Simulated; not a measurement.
Correlation energies from several functionals, in hartree. Species: Rn3+ [Hg] 6p3; Zn2+ [Ar] 3d10. Method: non-relativistic Kohn-Sham, exchange-only PBE, spin-polarised, spherical densities, point nucleus; computed with a radial shooting solver on a logarithmic mesh with Libxc functionals. Every spin shell is full or empty, so the densities are truly spherical. Functionals are evaluated on that one density, not self-consistently.

functional     Rn3+     Zn2+
PW92        -8.8234  -2.5712
VWN5        -8.8593  -2.5835
Wigner      -4.4457  -1.5008
PBE         -5.1940  -1.3571
LYP         -4.5506  -1.3720
P86         -5.8369  -1.5357
PW91        -5.5758  -1.4745
AM05        -8.3286  -2.3701
OP (B88)    -4.4626  -1.3330
TPSS        -5.1896  -1.3602
SCAN        -5.2214  -1.3635
Tao-Mo      -5.0810  -1.2946

Time and hardware: of two timed runs behind this, the shorter took 0.14 s of wall time and the longer 0.28 s, on one thread of Arm Neoverse V2. The hosts were shared, so the times are rough.
